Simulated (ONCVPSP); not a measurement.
**Pseudopotential generation for plutonium: ONCV, LDA (Perdew-Wang 92), scalar-relativistic.**

ONCVPSP 4.0.1 input, shortened (lines: element, Z, core and valence counts, functional; n l f; lmax; l rc ep ncon nbas qcut; lloc lpopt rc5 dvloc0; l nproj debl; icmod fcfact rcfact), LDA (Perdew-Wang 92), scalar-relativistic:

```
  Pu 94.00   13    4  -001012      upf
    1    0    2.00
    2    0    2.00
    2    1    6.00
    3    0    2.00
    3    1    6.00
    3    2   10.00
    4    0    2.00
    4    1    6.00
    4    2   10.00
    4    3   14.00
    5    0    2.00
    5    1    6.00
    5    2   10.00
    5    3    6.00
    6    0    2.00
    6    1    6.00
    7    0    1.00
    3
    0    2.55    0.00    3    7    6.30
    1    2.80    0.00    4    8    4.30
    2    2.35    0.29    3    7    4.70
    3    1.55    0.00    4    8   11.30
    4    5    1.20    6.00
    0    3    2.50
    1    2    2.80
    2    3    3.60
    3    2    3.50
    3    3.00    1.45
```

In the d channel the program set the typed energies aside and used 0.050, 3.650, 7.250 Ha.

Poles of the logarithmic derivatives, all-electron (AE) and pseudo (PS). s: poles at -1.9, 2.1 (AE) and -1.9, 2.1 (PS) Ha. p: poles at -0.9, 2.3 (AE) and -0.9, 2.3, 2.6 (PS) Ha. d: poles at 1.1 (AE) and 1.1 (PS) Ha. f: poles at 0.8 (AE) and 0.8 (PS) Ha. Test radii: s 2.59, p 2.85, d 2.38, f 1.57 bohr.

- Cutoffs needed: 48 Ha and 54 Ha (the cutoffs (Ha) at which the residual kinetic energy of the hardest occupied pseudo-wave falls to 1 and 0.1 mHa per electron)
- Ghost test: no bound ghost flagged; GHOST(+) flagged for p at 69.8 eV, d at 284.1 eV
- Configuration tests: 2 of 4 tests not solved or not reliable
- rms error of d²Exc/dni dnj: 5.71 mHa without and 1.97 mHa with the model core

Timing: the ONCVPSP run behind this took 5 s of wall time on one thread (processor not recorded).
